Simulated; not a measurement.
Results of a calculation; reference values are marked as such.
Task: Code: a radial shooting solver on a logarithmic mesh with Libxc functionals. Model: scalar-relativistic Kohn-Sham, LDA (Slater exchange, Perdew-Wang correlation), spin-polarised, spherical densities, finite nucleus; open shells are filled with parallel spins first (spin-orbit coupling, left out, can overturn this in heavy ions); Fermi nuclear charge, rms radius of each element as measured or else 0.836 A^(1/3) + 0.57 fm. Response by self-consistent Sternheimer equations with the Hartree and adiabatic LDA kernel, the relativistic mass of each level held fixed and spin-orbit coupling left out. For heavy and open-shell atoms this level of theory can miss by tens of per cent. Rank Co2+, Po+, Ge+, Yb+, Rn+, Sr3+ (NIST ground configurations) by static dipole polarisability, largest first.

Result: Yb+ 54.05, Po+ 25.76, Rn+ 22.45, Ge+ 18.19, Sr3+ 4.503, Co2+ 3.799 bohr^3.

Time and hardware: 6 timed runs behind this took 0.79 to 2.2 s of wall time each (median 1.5 s), on one thread (processor not recorded).
